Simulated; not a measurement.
Harmonic frequencies (cm⁻¹) at PBE0-D4/def2-TZVP from the program: 145, 155, 180, 474, 533, 533, 583, 596, 677, 687, 759, 871, 922, 935, 947, 957, 984, 1122, 2209, 2225, 2234, 2256, 2274, 3132.

Q: Which molecule is it?
A. `[SiH3]C1[SiH2]S1`
B. `N[SiH2][SiH2]F`
C. `S[SiH]1C[SiH2]1`
D. `C[SiH]([AlH2])Cl`

A: A.

Wall times of runs on species here: PBE0-D4/def2-TZVP vibrational analysis (4 runs), 2.7 to 3.8 min each. They ran on 2 threads of AMD EPYC 7B13 or Arm Neoverse V1. Shared hosts; development build.
